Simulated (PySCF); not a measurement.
Species: C5H7N2Si (doublet state).
Z-matrix (Å and degrees, GFN2-xTB geometry), rows numbered from 1:
```
Si
C   1  1.9136
C   2  1.4806  1  105.66
C   3  1.3967  2  122.81  1   -88.15
N   4  1.3201  3  122.87  2   176.56
C   5  1.3220  4  116.84  3    -0.18
N   6  1.3221  5  126.06  4     0.27
C   7  1.3199  6  116.80  5    -0.24
H   1  1.4568  2  112.29  3   -64.74
H   1  1.4567  2  111.99  3    64.51
H   2  1.0897  1  110.72  3   119.85
H   2  1.0896  1  110.66  3  -119.92
H   4  1.0842  3  121.08  2    -3.78
H   6  1.0816  5  116.99  4  -179.86
H   8  1.0841  3  120.99  2     3.69
```

The hyperfine couplings belong to this conformer and change with its torsions.

As a line formula: `[SiH2]CC1=CN=CN=C1` [radical].

Computed, not measured: UKS B3LYP, pcH-1 on C H N Si, non-relativistic, mean-field spin-orbit, GIAO (PySCF). Isolated species at its GFN2-xTB geometry (one conformer only). Couplings are sensitive to structure, and on GFN2-xTB geometries they can be far from those on DFT ones, by a factor of two or more for some ions and for spin on atoms past the first row. No stability test was run, so a lower SCF solution isn't excluded.

Problem. Break the g tensor into its mass correction, gauge correction and orbital-Zeeman/spin–orbit terms.

Solution. 
```csv
Δg (ppm),1,2,3
relativistic mass correction,-131,-131,-131
gauge correction,13,98,66
orbital Zeeman/spin–orbit,-174,600,1658
total,-291,567,1593
```

So g = 2.00203, 2.00289, 2.00391 and g_iso = 2.00294; the tensor is rhombic: the two nearest values differ by 46 % of g3 − g1. Axes: g3 points within 9° of the Si1–C2 bond.

Problem. How much does each term add to the isotropic shift?

Solution. The orbital-Zeeman/spin–orbit term 695, the mass correction -131 and the gauge correction 59 ppm, for a total of 623 ppm. The orbital-Zeeman/spin–orbit term is the largest in size. The mass correction is the same along every axis, so the anisotropy comes from the other two: their spans along these axes are 85 (gauge) and 1832 ppm (orbital Zeeman/spin–orbit).

Problem. What effective moment and Curie constant follow for a powder?

Solution. With the mean of g² = 4.0118 and S(S+1) = 0.75: μ_eff = √(⟨g²⟩S(S+1)) = 1.735 μB and χT = 0.12505·⟨g²⟩·S(S+1) = 0.376 cm³ K/mol (cgs; spin-Hamiltonian part alone).

Problem. In a frozen sample, at which fields do the three g values resonate at 9.5, 34, 94 and 263 GHz (hyperfine left aside), and which band first spreads them over more than twice a line width of 0.3 mT?

Solution. 
```
band    GHz  B(g3) mT  B(g2) mT  B(g1) mT  spread mT
   X    9.5    338.71    338.89    339.03       0.32
   Q   34.0   1212.24   1212.86   1213.38       1.14
   W   94.0   3351.49   3353.20   3354.64       3.16
   J  263.0   9377.03   9381.84   9385.86       8.83
```

The spread grows in proportion to the frequency. Q band is the first where it exceeds 0.6 mT.

The largest Mulliken spin population is on Si1 (+0.97). The angles at Si1 add up to 337.9°, so it is pyramidal.

The HOMO–LUMO gaps are 4.25 eV among the α and 4.25 eV among the β orbitals.

Cost: the PySCF run behind this (15 atoms in its input) took 2.2 min of wall time on one thread of Arm Neoverse N1, with a peak memory of 0.98 GiB. The host was shared with other jobs.
